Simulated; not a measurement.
Successive ionisation energies (eV) of one element, from differences of total energies of ions in their ground configurations, starting at charge 85: 12703.0, 12876.8, 14518.1, 14717.3, 31091, 31564, 32027, 32650, 33133. All-electron calculation, scalar-relativistic Kohn-Sham, PBE, spin-polarised, spherical densities, finite nucleus; open shells are filled with parallel spins first (spin-orbit coupling, left out, can overturn this in heavy ions); Fermi nuclear charge, rms radius 5.85 fm (estimated from 0.836 A^(1/3) + 0.57 fm). Program: a radial shooting solver on a logarithmic mesh with Libxc functionals. Which element is it?

Answer. Einsteinium (Z = 99). The first species listed is Es85+ in [Ne] 3s2 3p2, the last Es93+ in [He] 2s2 2p2.

Run times: 10 timed runs behind this took 0.08 to 3.9 s of wall time each (median 0.08 s), on one thread (processor not recorded).
